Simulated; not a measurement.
Harmonic frequencies (cm⁻¹) at PBE0-D4/def2-TZVP from the program: 44, 47, 117, 195, 392, 465, 475, 561, 612, 639, 655, 784, 888, 922, 1148, 1214, 1347, 1443, 1449, 1652, 1890, 2540, 3040, 3113, 3145, 3596, 3688.

Each molecule was computed in one conformer, which needn't be the lowest.

Q: Which molecule is it?
A. `C[B](N)[GaH2]`
B. `BN[CH2][GaH2]`
C. `NC1=N[SiH]1[SiH3]`
D. `[CH3][GaH][BH]N`

A: D.

Wall-clock times of runs on species here: PBE0-D4/def2-TZVP vibrational analysis (4 runs), 97 s to 5.3 min each. They ran on 2 to 4 threads of Arm Neoverse V2 or Intel Xeon Platinum 8259CL (where recorded). Some shared hosts; development build.
